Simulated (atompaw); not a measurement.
**Scattering properties, PAW (atompaw) potential for americium**

| Item | Value |
| --- | --- |
| Element | Am (Z = 95) |
| Generator | atompaw 4.2.0.5 |
| Type | PAW |
| Functional | LDA (PW92) |
| Relativity | scalar-relativistic |
| Frozen core | [Rn] 5f6 |
| Valence charge | 3 |
| Reference configuration | 6d1 7s2 7p0 |
| Partial waves | 7s (bound): rc 3.00 bohr; 7s channel at 4.3 Ry: rc 3.00 bohr; 7p (bound, empty): rc 3.00 bohr; 7p channel at 0.8 Ry: rc 3.00 bohr; 6d (bound): rc 3.00 bohr; 6d channel at 0.3 Ry: rc 2.75 bohr |
| Local potential | bessel scheme, radius 2.60 bohr |
| Core correction | smooth core density matched at 1.75 bohr |
| Augmentation charge | sinc compensation charge, radius 2.40 bohr; PAW radius 3.00 bohr; waves and projectors: custom polynom2 7 10 vanderbiltortho |

The phase is arctan(r·u′/u) with u = r·R(r), unwrapped; energies in Ry, scanned from -2 to 5 Ry. A pole is an energy at which the radial function vanishes at the test radius. The pseudo phase is shifted by a multiple of π to meet the all-electron one at the reference energy, and phase errors are pseudo minus all-electron; the curves can meet again beyond the range given. Levels narrower than the energy grid can be missing from the lists of poles. Where the grid stepped over a known ghost or core level, its pole and its step of π were put in at the level’s energy.

```tsv
channel	radius (bohr)	reference energy (Ry)	poles, all-electron	poles, pseudo	unbroken range about the reference energy with phases within 0.05 rad	phase error 1 Ry above the reference energy (rad)
s	3.01	-0.34	2.14	2.04, 3.71	below 3.6	-0.009
p	3.01	-0.09	-1.87, -1.69, 3.96	-1.49, 4.22	above -1.4	+0.000
d	3.01	-0.17	0.77	0.77, 2.86	below 2.4	+0.000
```

Note: ghost state, extra bound levels that the all-electron valence spectrum of the same l lacks: p at -22.2 eV. A true bound ghost makes a file unfit for plane-wave use.

Phases in the d channel:

```tsv
E (Ry)	all-electron	pseudo
-2.00	1.306	1.308
-1.76	1.282	1.284
-1.52	1.251	1.252
-1.28	1.206	1.207
-1.04	1.137	1.138
-0.80	1.016	1.017
-0.56	0.757	0.758
-0.32	0.070	0.070
-0.08	-0.869	-0.869
0.16	-1.272	-1.272
0.40	-1.441	-1.441
0.64	-1.534	-1.534
0.88	-1.597	-1.596
1.12	-1.645	-1.644
1.36	-1.688	-1.685
1.60	-1.730	-1.725
1.84	-1.775	-1.765
2.08	-1.829	-1.810
2.32	-1.900	-1.865
2.56	-2.003	-1.938
2.80	-2.174	-2.127
3.04	-2.499	-5.263
3.28	-3.107	-5.478
3.52	-3.760	-5.814
3.76	-4.128	-6.294
4.00	-4.316	-6.768
4.24	-4.425	-7.092
4.48	-4.495	-7.289
4.72	-4.544	-7.414
4.96	-4.581	-7.498
```

The phases are scanned on a grid, which can step over a narrow ghost, so a range of agreement may be shorter than given.

Cost: the atompaw run behind this took 11 s of wall time on one thread (processor not recorded).
